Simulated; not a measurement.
InEt2(nPr) (C7H17In), 25 atoms. Hardware: 4 threads of Arm Neoverse V2 on a shared host.

In the def2 sets In takes a core potential; there is no spin–orbit coupling. Correlated methods freeze 11 core orbitals; core or outer-core shells of In are correlated, in sets that lack core-valence functions.

(1) How many basis functions does each of these runs have, and roughly what does it cost? PBE-D4/def2-TZVP, charge 0 triplet at the geometry of the charge 0 singlet, energy, from earlier orbitals; BHLYP-D4/def2-TZVP, charge 1 doublet at the geometry of the charge 0 singlet, energy, from earlier orbitals; BHLYP-D4/def2-TZVP, charge 0 singlet, energy and forces, from earlier orbitals; r2SCAN-D4/def2-TZVP, charge 0 singlet, energy, from earlier orbitals; PBE-D4/def2-TZVP, charge 0 singlet, energy, from earlier orbitals; PBE0-D4/def2-TZVP, charge 0 singlet, energy, from earlier orbitals; r2SCAN-D4/def2-TZVP, charge 0 triplet at the geometry of the charge 0 singlet, energy, from earlier orbitals; CAM-B3LYP-D4/def2-TZVP, charge 0 singlet, energy, from earlier orbitals; PBE0-D4/def2-TZVP, charge 1 doublet, energy, from earlier orbitals; PBE-D4/def2-TZVP, charge 1 doublet at the geometry of the charge 0 singlet, energy, from earlier orbitals; PBE-D4/def2-SVP, charge 0 singlet, energy, from earlier orbitals; MP2/def2-TZVP, charge 0 singlet, energy, from earlier orbitals.

## Answers

(1) Other jobs shared the machine, so times can vary by a factor of up to 3. A dash marks memory too small to be measured apart from the calling script's.

```csv
run,functions,fitting or Cholesky vectors,wall time,peak host memory (GiB)
"PBE-D4/def2-SVP, charge 0 singlet, energy, from earlier orbitals",209,2408,2.7 s,–
"PBE-D4/def2-TZVP, charge 0 singlet, energy, from earlier orbitals",369,2396,4.7 s,–
"PBE0-D4/def2-TZVP, charge 0 singlet, energy, from earlier orbitals",369,2489,9 s,1.7
"r2SCAN-D4/def2-TZVP, charge 0 singlet, energy, from earlier orbitals",369,2396,9.5 s,0.74
"CAM-B3LYP-D4/def2-TZVP, charge 0 singlet, energy, from earlier orbitals",369,2473,11 s,1.9
"MP2/def2-TZVP, charge 0 singlet, energy, from earlier orbitals",369,2715,12 s,1.6
"BHLYP-D4/def2-TZVP, charge 0 singlet, energy and forces, from earlier orbitals",369,2820,16 s,1.8
"PBE-D4/def2-TZVP, charge 1 doublet at the geometry of the charge 0 singlet, energy, from earlier orbitals",369,2396,16 s,0.85
"PBE-D4/def2-TZVP, charge 0 triplet at the geometry of the charge 0 singlet, energy, from earlier orbitals",369,2396,17 s,0.84
"PBE0-D4/def2-TZVP, charge 1 doublet, energy, from earlier orbitals",369,2489,24 s,1.8
"r2SCAN-D4/def2-TZVP, charge 0 triplet at the geometry of the charge 0 singlet, energy, from earlier orbitals",369,2396,56 s,2
"BHLYP-D4/def2-TZVP, charge 1 doublet at the geometry of the charge 0 singlet, energy, from earlier orbitals",369,2820,96 s,2.1
```
